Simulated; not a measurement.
An input meant for the cluster TiO₂ (charge 0, singlet; atoms displaced at random, 0.08 Å in each coordinate).

```yaml
crystal:
  periodic: [false, false, false]
  atoms:
    - {symbol: Ti, position_ang: [0.168846, -0.994071, -0.232562]}
    - {symbol: O, position_ang: [-0.776162, 0.338958, 0.496284]}
    - {symbol: O, position_ang: [0.415558, 0.649744, -0.345875]}
basis:
  gaussian: {orbitals: def2-TZVP}
magnetization: {spin_polarized: true, initial_magnetization: 1}
hamiltonian: {xc: {name: r2SCANh}}
scf: {omitted_lower_state_checks: [starts]}
output: {forces: true}
```

```sh
$ dft run in.yaml --threads 4 --pin off --events-out ev --progress --plain --max-ram 3916MiB
```

Output, abridged:

```
Error: a molecule whose nuclei and cores have a total charge of 38 cannot have a net charge of 0 together with 1 unpaired electrons
```

Problem. What is wrong with this run?

Solution. The number of unpaired electrons doesn't fit the electron count. The input was rejected before any iteration.

Timing: the run behind this (3 atoms in its input) lasted 0.05 s of wall time on 4 threads of Arm Neoverse V1. The host was shared, so the time is rough. The program was a development build.
